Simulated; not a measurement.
Minus the highest occupied eigenvalue as an estimate of the ionisation energy, U60+ to U79+. The LB94 potential has the -1/r tail that LDA and GGA lack but no energy functional. Calculated with a radial shooting solver on a logarithmic mesh with Libxc functionals: non-relativistic Kohn-Sham, LB94 model potential, spin-polarised, spherical densities, point nucleus; open shells are filled with parallel spins first (spin-orbit coupling, left out, can overturn this in heavy ions); relativity is left out, which matters for an element this heavy.

| species | configuration | HOMO | -e(HOMO) (eV) | <r> (bohr) | IE, NIST (eV) | kind |
|---|---|---|---|---|---|---|
| U60+ | [Ar] 3d10 4s2 4p2 | 4p up | 3830.9 | 0.314 | 4214 | theory |
| U61+ | [Ar] 3d10 4s2 4p1 | 4p up | 3905.1 | 0.313 | 4299 | theory |
| U62+ | [Ar] 3d10 4s2 | 4s | 4093.8 | 0.317 | 4513 | theory |
| U63+ | [Ar] 3d10 4s1 | 4s up | 4169.7 | 0.316 | 4598 | semi-emp. |
| U64+ | [Ar] 3d10 | 3d | 7390.0 | 0.136 | 7393 | theory |
| U65+ | [Ar] 3d9 | 3d down | 7556.5 | 0.136 | 7550 | theory |
| U66+ | [Ar] 3d8 | 3d down | 7724.2 | 0.135 | 7730 | theory |
| U67+ | [Ar] 3d7 | 3d down | 7892.7 | 0.134 | 7910 | theory |
| U68+ | [Ar] 3d6 | 3d down | 8062.0 | 0.133 | 8090 | theory |
| U69+ | [Ar] 3d5 | 3d up | 8268.9 | 0.132 | 8260 | theory |
| U70+ | [Ar] 3d4 | 3d up | 8443.1 | 0.132 | 8650 | theory |
| U71+ | [Ar] 3d3 | 3d up | 8618.4 | 0.131 | 8830 | theory |
| U72+ | [Ar] 3d2 | 3d up | 8794.5 | 0.130 | 9030 | theory |
| U73+ | [Ar] 3d1 | 3d up | 8971.3 | 0.130 | 9210 | theory |
| U74+ | [Ar] | 3p | 9454.7 | 0.151 | 9720 | theory |
| U75+ | [Ne] 3s2 3p5 | 3p down | 9607.1 | 0.150 | 9870 | theory |
| U76+ | [Ne] 3s2 3p4 | 3p down | 9759.5 | 0.150 | 10040 | theory |
| U77+ | [Ne] 3s2 3p3 | 3p up | 9937.5 | 0.149 | 10200 | theory |
| U78+ | [Ne] 3s2 3p2 | 3p up | 10092.5 | 0.148 | 11410 | theory |
| U79+ | [Ne] 3s2 3p1 | 3p up | 10247.4 | 0.148 | 11600 | theory |

Reference values: NIST Atomic Spectra Database (exp. = measured, semi-emp. = semi-empirical, theory = theoretical value adopted there). Relativity is left out here, which matters for elements this heavy. Open shells are spherical and high-spin; term and fine-structure splittings are not resolved. For the highly charged ions the gap to NIST does not measure LB94 alone. Relativity, which these runs lack, binds the s electron of U63+ more strongly by about 250 eV (Dirac minus Schroedinger energy of a one-electron ion with the same level; inner penetration adds to it), while NIST minus -e(HOMO) is 428.32 eV. Steps in the NIST column where removal passes from j = l + 1/2 to j = l - 1/2 have no counterpart in these runs.

Run times: 20 timed runs behind this took 0.08 to 0.14 s of wall time each (median 0.1 s), on one thread (processor not recorded).
